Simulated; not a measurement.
Isolated molecules relaxed with PBE0-D4/def2-TZVP; ΔE leaves out vibrations. CBS: MP2 limit from def2 TZ/QZ plus the TZ coupled-cluster correction, frozen cores. Functionals use def2-TZVPP. B3LYP here is the variant with VWN-RPA as its local correlation; programs differ in this. One conformer a species, not always the lowest.

Reaction (ligand exchange at the Si–O bond): `C[SiH2]OC(C)=O` + `OC(F)(F)F` → `C[SiH2]OC(F)(F)F` + acetic acid

| level | ΔE (kJ/mol) | difference from CCSD(T)/CBS |
| --- | --- | --- |
| r2SCAN-D4 | -9.5 | -2.1 |
| PBE0-D4 | -8.5 | -1.1 |
| ωB97X-V | -10.2 | -2.8 |
| PBE | -9.7 | -2.3 |
| r2SCAN | -9.7 | -2.3 |
| PBE0 | -8.9 | -1.5 |
| B3LYP | -10.8 | -3.4 |
| HF/def2-TZVPP | -9.2 | -1.8 |
| MP2/def2-TZVPP | -6.4 | 1.0 |
| SCS-MP2/def2-TZVPP | -6.8 | 0.6 |
| CCSD(T)/def2-TZVPP | -6.3 | 1.1 |
| HF/def2-QZVPP | -9.3 | -1.9 |
| MP2/def2-QZVPP | -7.1 | 0.3 |
| HF/CBS(def2) | -9.3 | -1.9 |
| MP2/CBS(def2) | -7.5 | -0.1 |
| CCSD/CBS(def2) | -8.1 | -0.7 |
| CCSD(T)/CBS | -7.4 | 0 |

Largest T1 diagnostic among the species: 0.015.

CCSD(T)/CBS has its own doubt, a few kJ/mol and more with outer-core shells, so smaller differences from it don't rank the levels.

Wall-clock times of runs on species here (6 to 14 atoms): PBE0-D4/def2-TZVPP single point (4 runs), 1.1 to 9.5 s each on 2 threads, plus one NVIDIA H100 GPU for 2 of the runs; PBE0-D4/def2-TZVP vibrational analysis (2 runs), 43 to 60 s each on 2 threads. The processor was AMD EPYC 7R13 (where recorded). Some hosts and some GPUs were shared with other jobs. The program was a development build.
